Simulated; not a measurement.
The numbers below are computed, except where a source is named.
Lv I, configuration [Rn] 5f14 6d10 7s2 7p4 (a chosen configuration; the ground configuration is not known). Code: a radial shooting solver on a logarithmic mesh with Libxc functionals. Model: Dirac Kohn-Sham, PBEsol, spin-unpolarised, spherical densities, finite nucleus; open shells fill j = l - 1/2 first; Fermi nuclear charge, rms radius 6.12 fm (estimated from 0.836 A^(1/3) + 0.57 fm).

Unscreened Slater integrals over Kohn-Sham orbitals (cm^-1). Large and small components are both included.

| integral | value |
|---|---|
| F0(7p3/2,7p3/2) | 57958 |
| F2(7p3/2,7p3/2) | 30741 |
| F0(7p3/2,7p1/2) | 66879 |
| G2(7p3/2,7p1/2) | 27751 |
| F0(7p3/2,7s1/2) | 69789 |
| G1(7p3/2,7s1/2) | 26547 |
| F0(7p3/2,6d5/2) | 72744 |
| F2(7p3/2,6d5/2) | 22081 |
| G1(7p3/2,6d5/2) | 8285.4 |
| G3(7p3/2,6d5/2) | 6841.5 |
| F0(7p1/2,7p1/2) | 83717 |
| F0(7p1/2,7s1/2) | 90530 |
| G1(7p1/2,7s1/2) | 60455 |
| F0(7p1/2,6d5/2) | 98691 |
| G3(7p1/2,6d5/2) | 22519 |
| F0(7s1/2,7s1/2) | 99707 |
| F0(7s1/2,6d5/2) | 112000 |
| G2(7s1/2,6d5/2) | 39445 |
| F0(6d5/2,6d5/2) | 135690 |
| F2(6d5/2,6d5/2) | 72706 |
| F4(6d5/2,6d5/2) | 49156 |

Timing: the calculation behind this took 0.3 s on one thread (processor not recorded).
